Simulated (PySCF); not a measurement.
Ionisation energy of Bh⁹⁰⁺ by level of theory

Bh⁹⁰⁺ [Ne] 3s2 3p5 (2P) → Bh⁹¹⁺ [Ne] 3s2 3p4 (3P), as a difference of total energies. Computed with PySCF 2.14 in an even-tempered Gaussian basis (16 s from 36 bohr⁻², ratio 2.5; 13 p from 47 bohr⁻², ratio 2.5; 4 d from 180 bohr⁻², ratio 2.7; 4 f from 280 bohr⁻², ratio 2.7), with scalar relativity by spin-free X2C-1e. Correlated levels: outer shells: 1s2 frozen; virtual orbitals above 40 to 60 times the deepest correlated orbital energy dropped. The calculations carry no spin-orbit coupling.

```json
{"method": "UHF", "ionisation energy (eV)": "14728.9"}
{"method": "LDA", "ionisation energy (eV)": "14729.1"}
{"method": "PBE", "ionisation energy (eV)": "14731.7"}
{"method": "PBE0", "ionisation energy (eV)": "14731.5"}
{"method": "r2SCAN", "ionisation energy (eV)": "14733.1"}
{"method": "B2PLYP", "ionisation energy (eV)": "14731.4"}
{"method": "TPSSh", "ionisation energy (eV)": "14732.2"}
{"method": "MP2 (outer shells)", "ionisation energy (eV)": "14730.5"}
{"method": "SCS-MP2 (outer shells)", "ionisation energy (eV)": "14730.4"}
```

Spin-orbit coupling is strong in these open shells (close to jj coupling). The scalar numbers leave it out and a first-order estimate fails, so it can dominate the gap to the real levels.

Breit and QED terms and the two-electron picture change are absent.

For comparison: 14100 ± 300 eV (theoretical estimate listed by NIST; NIST Atomic Spectra Database, ionization energies).
